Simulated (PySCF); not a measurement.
Compound: Ge(vinyl)Me3, C5H12Ge.
InChI=1S/C5H12Ge/c1-5-6(2,3)4/h5H,1H2,2-4H3

The closed-shell ground state was solved at several levels (PySCF, density fitting, gas phase). Geometry: PBE0-D3(BJ)/def2-SVP, one conformer, isolated molecule. The calculation is non-relativistic and has no spin–orbit coupling, an omission that weighs most on germanium.

| level | basis functions | total energy (Eh) | HOMO (eV) | LUMO (eV) | gap (eV) | dipole (D) |
| --- | --- | --- | --- | --- | --- | --- |
| PBE/pcSseg-1 (pcSseg-2 on Ge) | 208 | -2274.1745 | -6.33 | -1.08 | 5.25 | 0.21 |
| PBE0/pcSseg-1 (pcSseg-2 on Ge) | 208 | -2274.2578 | -7.46 | -0.08 | 7.38 | 0.19 |
| PBE0/def2-SVPD | 234 | -2273.8492 | -7.50 | -0.20 | 7.30 | 0.17 |
| PBE/pcJ-1 (pcSseg-1 on Ge) | 296 | -2273.9565 | -6.35 | -1.09 | 5.26 | 0.16 |

Estimate the row for B3LYP/pcSseg-1 (pcSseg-2 on Ge), a basis of 208 functions; the other rows only guide the guess.

Total energy -2274.8333 Eh, HOMO -7.23 eV, LUMO -0.29 eV, gap 6.94 eV, dipole 0.19 D.

In the pcSseg-1 (pcSseg-2 on Ge) basis, how does the gap go with the fixed share of exact exchange?

PBE (0 %) 5.25 eV; B3LYP (20 %) 6.94 eV; PBE0 (25 %) 7.38 eV. Each rise in the share widens the gap here.

How far do the dipole and the HOMO energy spread over the levels?

The dipole runs from 0.16 to 0.21 D (mean 0.18 D) and the HOMO from -7.50 to -6.33 eV.

Wall times with 18 atoms in the input: B3LYP/pcSseg-1 Ge:pcSseg-2 NMR shielding, 45 s; PBE/pcSseg-1 Ge:pcSseg-2 NMR shielding, 62 s; PBE0/pcSseg-1 Ge:pcSseg-2 NMR shielding, 64 s; PBE/pcJ-1 Ge:pcSseg-1 indirect spin-spin coupling, 80 s; TDDFT PBE0/def2-SVPD, 1.8 min. They ran on one thread of Arm Neoverse N1. This isn't a like-for-like benchmark. The hosts were shared with other jobs, which can slow a run.
